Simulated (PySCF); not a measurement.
CH₈FN₃Si. Atoms are numbered in the order given.

```xyz
14

N     -1.8366     0.0900     0.5371
Si    -0.1861    -0.3186     0.2120
N     -0.0659    -1.0928    -1.3282
N      0.3095    -1.1774     1.6321
C      1.0592     1.1110     0.0319
F      0.9407     1.6833    -1.2444
H     -2.1085     0.4987     1.4259
H     -2.4200     0.4308    -0.2196
H      0.2843    -0.5322    -2.0999
H     -0.7338    -1.7897    -1.6406
H     -0.3404    -1.8403     2.0453
H      1.2608    -1.5267     1.7007
H      2.1027     0.7647     0.1556
H      0.8891     1.9002     0.7861
```
Charge 0, spin multiplicity 1.

The structure is a stationary point at B3LYP-D3(BJ)/def2-SVP. This is a generated structure with no PubChem entry under its InChIKey; it may be hypothetical. One conformer was computed; it need not be the lowest.

Vertical ionisation energy (IE) and electron affinity (EA) in eV. Rows of orbital energies are one-electron estimates. Where ΔSCF, EOM or ADC give a negative EA the extra electron is unbound and the value depends on the basis.

| level | IE | EA |
|---|---|---|
| −ε(HOMO), −ε(LUMO), HF/def2-TZVP (PySCF) | (withheld) | (withheld) |
| −ε(HOMO), −ε(LUMO), PBE/def2-TZVP (PySCF) | 5.66 | 0.02 |

Task: What belongs in the gaps? (An estimate is asked for; the answer gives what the named calculation found.)

Result: 
- −ε(HOMO), −ε(LUMO), HF/def2-TZVP (PySCF), IE: 10.75
- −ε(HOMO), −ε(LUMO), HF/def2-TZVP (PySCF), EA: -3.33
